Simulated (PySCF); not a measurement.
Compound: C3H6F2GeSi.
Geometry (PBE0-D3(BJ)/def2-SVP, Å), atoms numbered from 1 in this order:
```
atom  x, y, z in Å
F1    -2.2778   -1.8044   -0.2293
C2    -2.4386   -0.7788    0.6448
F3    -3.7718   -0.5498    0.7889
Si4   -1.6044    0.8067   -0.0525
C5     0.2000    0.5199   -0.1355
C6     1.4042    0.3040   -0.1673
Ge7    3.2788   -0.0365   -0.2170
H8    -2.0415   -1.1027    1.6253
H9    -1.9013    1.9389    0.8696
H10   -2.1640    1.0667   -1.4066
H11    3.7483    0.0288   -1.6765
H12    3.5312   -1.4330    0.3677
H13    3.9892    1.0333    0.6238
```

Method: core-valence-separated Tamm–Dancoff BHandHLYP/aug-pcX-1 (pcseg-1 on H, def2-SVPD on Si, def2-SVPD on Ge) in PySCF, non-relativistic, gas phase, PBE0-D3(BJ)/def2-SVP geometry. BHandHLYP without relativity tends to put these K edges a few eV too low, so spacings mean more than positions.

The lowest roots of each edge with f over 0.003 (five at most, numbered afresh; weaker and dark ones are left out), with transition dipoles (au) in the frame of the coordinates:

| root | edge | E (eV) | f | μx | μy | μz |
| --- | --- | --- | --- | --- | --- | --- |
| 1 | C | 282.57 | 0.0575 | 0.0122 | 0.0789 | -0.0439 |
| 2 | C | 282.59 | 0.0545 | 0.0099 | 0.0414 | 0.0778 |
| 3 | C | 282.68 | 0.0427 | -0.0111 | -0.0675 | 0.0385 |
| 4 | C | 282.80 | 0.0474 | 0.0090 | 0.0395 | 0.0721 |
| 5 | C | 286.04 | 0.0201 | -0.0527 | 0.0097 | 0.0014 |
| 6 | F | 685.74 | 0.0267 | 0.0397 | 0.0008 | -0.0028 |
| 7 | F | 685.79 | 0.0267 | -0.0034 | -0.0319 | -0.0236 |
| 8 | F | 686.85 | 0.0035 | 0.0140 | -0.0027 | -0.0023 |
| 9 | F | 686.85 | 0.0039 | 0.0021 | 0.0114 | 0.0099 |
| 10 | F | 687.11 | 0.0058 | -0.0179 | -0.0037 | -0.0026 |

Problem. Molecules are fixed in this frame and the field points along (1, 1, 0)/√2. What effective strengths 3 f cos²θ do the roots have (θ between field and μ)?

Solution. root 1 (C5): 0.086, root 2 (C5): 0.027, root 3 (C6): 0.064, root 4 (C6): 0.024, root 5 (C6): 0.019, root 6 (F3): 0.041, root 7 (F1): 0.031, root 8 (F1/F3): 0.003, root 9 (F1/F3): 0.005, root 10 (F1): 0.012. Root 1 is the strongest. Averaged over all orientations cos²θ is 1/3, which gives f back. For degenerate partners only the sum has meaning, as the program may mix them freely.

 The BHandHLYP/aug-pcX-1 (pcseg-1 on H, def2-SVPD on Si, def2-SVPD on Ge) calculation is non-relativistic and has no spin–orbit coupling, an omission that weighs most on germanium.

One conformer stands for the species.

Cost: the PySCF run behind this (13 atoms in its input) took 74 s (wall time) on one thread (processor not recorded).
